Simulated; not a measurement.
Task: Coulomb parameter of the 3d shell of the iron ion Fe+ in the model configuration [Ar] 3d4 4s1 4p2, as a second difference U = [E(n + 0.5) + E(n - 0.5) - 2 E(n)] / (0.5)^2 with all orbitals relaxed. "Bare": the charge of the atom changes with n. "Screened": the 4p shell takes up the change at fixed total charge, which measures U(3d,3d) + U(4p,4p) - 2 U(3d,4p). All-electron calculation, scalar-relativistic Kohn-Sham, BLYP, spin-unpolarised, spherical densities, finite nucleus; Fermi nuclear charge, rms radius 3.7377 fm. Program: a radial shooting solver on a logarithmic mesh with Libxc functionals. Estimate both.

Result: U(bare) = 16.773 eV, U(screened by 4p) = 6.454 eV, against the Slater integral F0(3d,3d) = 26.261 eV with frozen orbitals.

Time and hardware: 5 timed runs behind this needed 0.07 to 0.1 s of wall time each (median 0.08 s), on one thread (processor not recorded).
